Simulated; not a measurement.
Reactions of AlBH₄O, SMILES `O[BH][AlH2]`.

Calculated with an electronic-structure code (gas phase, PBE0-D4/def2-TZVP geometries, no zero-point term in ΔE). CCSD(T)/CBS adds triple-zeta CCSD(T) − MP2 to the extrapolated MP2 energy (def2 sets, frozen cores). This one scheme is used for every species. Functionals use def2-TZVPP. Each species was taken in one conformer, which may not be the lowest.

| reaction | PBE-D4 (kJ/mol) | r2SCAN-D4 (kJ/mol) | CCSD(T)/CBS(def2) (kJ/mol) |
| --- | --- | --- | --- |
| `O[BH][AlH2]` + `[CH2]1[NH][AlH]1` → `[AlH2][N]1[CH2][AlH]1` + `BO` | -136 | -151 | -151 |
| `O[BH][AlH2]` + BH₃ → `BBO` + `[AlH3]` | -22 | -25 | -19 |
| `O[BH][AlH2]` + `N[SiH3]` → `[AlH2][NH][SiH3]` + `BO` | -137 | -152 | -153 |
| `O[BH][AlH2]` + `N#CO` → `N#COBO` + `[AlH3]` | -152 | -169 | -166 |

Largest T1 diagnostic: 0.015, for `[CH2]1[NH][AlH]1`.

Wall-clock times of runs on species here: PBE0-D4/def2-TZVP vibrational analysis (11 runs), 3.5 s to 2.3 min each. They ran on 2 to 4 threads of various AMD EPYC and Arm Neoverse processors (where recorded). Some shared hosts; development build.
